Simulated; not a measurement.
The fluorine ion F2+, configuration [He] 2s2 2p2 3s1 (not the ground configuration). All-electron calculation, scalar-relativistic Kohn-Sham, r2SCAN, spin-polarised, spherical densities, finite nucleus; open shells are filled with parallel spins first; meta-GGA in the generalised Kohn-Sham scheme; Fermi nuclear charge, rms radius 2.8976 fm. Program: a radial shooting solver on a logarithmic mesh with Libxc functionals.

Local quantities along the radius. ELF = 1/(1 + alpha^2) is the electron localisation function; alpha = (tau - tau_W)/tau_unif compares the Pauli kinetic energy density with that of the uniform gas (summed over spins). tau is taken from the large components.

```
   r/bohr * ELF (the largest magnitude, 1, reaches the edge; | marks zero)
 0.007019 |                                                      *
 0.008852 |                                                      *
  0.01116 |                                                      *
  0.01419 |                                                      *
   0.0179 |                                                      *
  0.02257 |                                                      *
  0.02846 |                                                      *
   0.0359 |                                                      *
  0.04527 |                                                      *
  0.05709 |                                                      *
  0.07258 |                                                      *
  0.09153 |                                                      *
   0.1154 |                                                      *
   0.1456 |                                                     *
   0.1836 |                                                  *
   0.2315 |                                 *
    0.292 |         *
   0.3712 |      *
   0.4681 |                    *
   0.5903 |                                         *
   0.7444 |                                                *
   0.9388 |                                               *
    1.184 |                                  *
    1.493 |       *
    1.898 |     *
    2.394 |                                         *
    3.019 |                                                     *
    3.807 |                                                      *
    4.801 |                                                      *
    6.055 |                                                      *
    7.636 |                                                      *
```

On this mesh the ELF has minima near r = 0.33, 1.7 bohr, which separate the shells, and maxima near 0.84 (0.89).

Self-consistent cycle (total energy in hartree, residual of the potential): 1: -96.284074, 1e+00; 2: -96.347480, 7e-01; 3: -96.391914, 8e-02; 4: -96.392365, 2e-02; 5: -96.392429, 4e-03; 6: -96.392432, 9e-04; 7: -96.392432, 3e-04; 8: -96.392432, 2e-04; 9: -96.392432, 1e-04; 10: -96.392432, 7e-05; 11: -96.392432, 2e-05; 12: -96.392432, 1e-05; 13: -96.392432, 8e-06; 14: -96.392432, 3e-06; 15: -96.392432, 8e-06; 16: -96.392432, 1e-06.

The run behind this took 0.16 s of wall time on one thread of Arm Neoverse N1. The host was shared with other jobs, which can slow a run.
